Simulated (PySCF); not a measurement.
C5H9NO (SMILES CN1CCCC1=O), singlet, geometry from GFN2-xTB, with bond 8-1 at 1.3 times its length. Base run: B3LYP/3-21G (PySCF).

Input for PySCF:
```python
from pyscf import gto, scf, dft

mol = gto.Mole()
mol.atom = '''
    C     2.107180   -0.105670    0.050773
    N     0.692705    0.089059   -0.093321
    C     0.149971    0.980337   -1.089728
    C    -1.327529    1.098491   -0.698834
    C    -1.602510   -0.196793    0.063249
    C    -0.235410   -0.624307    0.579633
    O    -0.002578   -1.456745    1.426920
    H     2.745330    1.113014    0.405470
    H     2.545651   -0.478338   -0.879293
    H     2.258991   -0.839120    0.841187
    H     0.270135    0.549606   -2.093712
    H     0.670244    1.942236   -1.066160
    H    -1.468409    1.955254   -0.039294
    H    -1.971587    1.223546   -1.566887
    H    -2.308870   -0.081116    0.882469
    H    -1.972743   -0.985648   -0.594598
'''
mol.basis = '3-21g'
mol.charge = 0
mol.spin = 0
mol.verbose = 4
mol.build()

mf = dft.RKS(mol)
mf.xc = 'b3lyp'
mf.kernel()
```

The base run was repeated with changes; each row names its change, and settings that it needs were set with it.

| change | ΔE vs base (mEh) | SCF cycles |
|---|---|---|
| base | 0.000 | 10 |
| damp = 0.5; diis_start_cycle = 5 | 0.000 | 13 |
| diis_space = 12 | 0.000 | 10 |
| level_shift = 1.0 (with mf.max_cycle = 100) | 0.000 | 32 |
| conv_tol_grad = 1e-3 | 0.000 | 10 |
| level_shift = 0.5 (with mf.max_cycle = 100) | 0.000 | 17 |
| init_guess = sap | 0.000 | 14 |
| level_shift = 0.3 (with mf.max_cycle = 100) | 0.000 | 13 |
| solver = newton; init_guess = 1e | 0.000 | - |
| init_guess = vsap | 0.000 | 13 |
| diis_space = 20 | 0.000 | 10 |
| init_guess = atom | 0.000 | 10 |
| conv_tol = 1e-4 | 0.001 | 7 |
